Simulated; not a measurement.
Ds I, configuration [Rn] 5f14 6d9 7s1 (a chosen configuration; the ground configuration is not known). All-electron calculation, scalar-relativistic Kohn-Sham, LDA (Slater exchange, Perdew-Wang correlation), spin-polarised, spherical densities, point nucleus; open shells are filled with parallel spins first (spin-orbit coupling, left out, can overturn this in heavy ions). Program: a radial shooting solver on a logarithmic mesh with Libxc functionals.

Normalised radial functions P(r) = r R(r), r in bohr:

r,6p down
0.0024,0.0204
0.003973,0.0422
0.006524,0.0822
0.01071,0.1457
0.01759,0.2137
0.02912,0.2012
0.04782,-0.0175
0.07853,-0.2970
0.129,-0.0263
0.2135,0.4140
0.3506,-0.3494
0.5757,-0.2668
0.9453,0.9867
1.565,0.7530
2.57,0.1441
4.22,0.0064
6.929,0.0000
11.47,0.0000

6p down: eigenvalue -52.672 eV, 4 radial nodes at r = 0.0465, 0.132, 0.295, 0.636 bohr, <r> = 1.23 bohr, 90 % of the charge inside 1.76 bohr.

The run behind this took 0.43 s of wall time on one thread (processor not recorded).
